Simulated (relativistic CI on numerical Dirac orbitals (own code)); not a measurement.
## Rn50+: sensitivity of the levels to the model

Base calculation: Dirac-Coulomb-Breit CI, KLI orbitals optimised for each configuration, a model potential for QED, unscaled Slater integrals.

Configuration list (outside the closed core [Ar] 3d10): 4s2 4p6, 4s2 4p5 4d, 4s2 4p5 4f, 4s 4p6 4d, 4s 4p6 4f, 4p6 4d 4f, 4s2 4p5 5s, 4p6 4d2, 4p5 4d3, 4p5 4d2 4f, 4p5 4d2 5s, 4p6 4f2, 4p5 4d 4f2, 4p5 4f3, 4p5 4f2 5s. Double excitations out of closed p, d and f shells are left out; levels of such configurations are missing from the list, as are those of other unlisted configurations, and high levels can miss mixing partners.

The lowest level and the first level of each name with at least 55 % of one term (blank where a level has no safe partner in the second run):

| Level | Base (eV) | Shift (eV) |
| --- | --- | --- |
| 4s2 4p6 1S_0 | 0.000 | 0.000 |
| 4s2 4p5 4d 3P°_0 | 191.494 | +1.210 |
| 4s2 4p5 4d 3P°_1 | 198.232 | +0.688 |
| 4s2 4p5 4d 3F°_3 | 201.017 | +0.272 |
| 4s2 4p5 4d 3F°_4 | 239.587 | +0.665 |
| 4s2 4p5 4d 3D°_3 | 249.603 | -0.359 |
| 4s2 4p5 4d 3F°_2 | 406.476 | +0.538 |
| 4s2 4p5 4f 3D_1 | 474.668 | +1.520 |
| 4s2 4p5 4f 3D_2 | 482.097 | +0.862 |
| 4s2 4p5 4f 3G_4 | 484.771 | +0.181 |
| 4s2 4p5 4f 3G_5 | 494.075 | +0.413 |
| 4s2 4p5 4f 3F_4 | 502.681 | -0.434 |
| 4s2 4p5 4f 1D_2 | 504.356 | -0.713 |
| 4s 4p6 4d 3D_1 | 561.297 | -0.326 |
| 4s 4p6 4d 3D_2 | 563.942 | -0.381 |
| 4s 4p6 4d 3D_3 | 600.544 | +0.399 |
| 4s 4p6 4d 1D_2 | 610.898 | -0.714 |
| 4s2 4p5 4f 3G_3 | 692.215 | +0.197 |
| 4s 4p6 4f 3F°_2 | 843.099 | +0.119 |
| 4s 4p6 4f 3F°_3 | 845.048 | -0.003 |
| 4s 4p6 4f 3F°_4 | 855.096 | +0.150 |
| 4s 4p6 4f 1F°_3 | 860.023 | -0.366 |

At this charge energies of transitions that change n are usually good to better than 1 %, and those within a shell (Δn = 0) to a few per cent.

One thing was changed in a second run, which moved the levels as shown. Which?
A. QED terms removed
B. configuration mixing switched off
C. valence Slater integrals scaled by 0.9
D. Breit term removed

C. Valence Slater integrals scaled by 0.9. Scaling acts on the splittings between terms and on the mixing, and leaves the fine structure of pure LS terms nearly alone; in jj coupling it moves the levels of one term differently.

LS names give the leading component of a level, which can be under half, so a name can repeat, a term be missing and a line seem to break the LS rules.

Time and hardware: of two timed runs behind this, the shorter took 0.9 s of wall time and the longer 0.95 s, on one thread of Intel Xeon 6975P-C (Granite Rapids). The hosts were shared with other jobs, which can slow a run.
